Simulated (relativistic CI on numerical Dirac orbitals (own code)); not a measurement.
## Sensitivity of the levels of Ts XCIV to α and to the nuclear radius

Calculated at this level of theory: Dirac-Coulomb-Breit CI, orbitals from a KLI potential per configuration, derivatives by finite differences, unscaled Slater integrals, QED left out (own radial code, finite nucleus).

CI space (outside the closed core [Ne]): 3s²3p⁶3d⁶, 3s²3p⁵3d⁷, 3s²3p⁴3d⁸, 3s3p⁶3d⁷, 3p⁶3d⁸, 3s²3p⁶3d⁵4s, 3s3p⁵3d⁸, 3s²3p⁶3d⁵4p. Levels of other configurations are missing.

With x = (α/α₀)² − 1 an excitation energy changes as ω = ω₀ + qx; K = 2q/ω₀ is the relative enhancement. Terms are leading LS components, so labels can repeat. The field-shift factor is F = δν/δ⟨r²⟩ for the transition from the lowest level.

Lowest level 3s²3p⁶3d⁶ ³F4.

```csv
Level,ω₀ (cm⁻¹),q (cm⁻¹),F (GHz/fm²)
3s²3p⁶3d⁶ ³P2,140427,34780,3.89
3s²3p⁶3d⁶ ³P0,465950,87610,52.5
3s²3p⁶3d⁶ ⁵D4,4746578,5.091e+06,2000
3s²3p⁶3d⁶ ⁵D3,4763135,5.12e+06,2000
3s²3p⁶3d⁶ ³H6,4812506,5.012e+06,2000
3s²3p⁶3d⁶ ³G5,4834485,5.047e+06,2000
3s²3p⁶3d⁶ ⁵D1,4848807,5.142e+06,2010
3s²3p⁶3d⁶ ³F2,4977068,5.107e+06,2000
3s²3p⁶3d⁶ ³D3,4991829,5.09e+06,2010
3s²3p⁶3d⁶ ³P0,5116261,5.106e+06,2010
3s²3p⁶3d⁶ ¹G4,5203057,5.096e+06,2030
3s²3p⁶3d⁶ ³F3,5239306,5.121e+06,2030
3s²3p⁶3d⁶ ³P1,5256162,5.164e+06,2040
```

At this charge energies of transitions that change n are usually good to better than 1 %, and those within a shell (Δn = 0) to a few per cent.

**Question.** Which transition from the lowest level has the largest |K|?

**Answer.** 3s²3p⁶3d⁶ ⁵D3 at 4763135 cm⁻¹, K = 2.15.
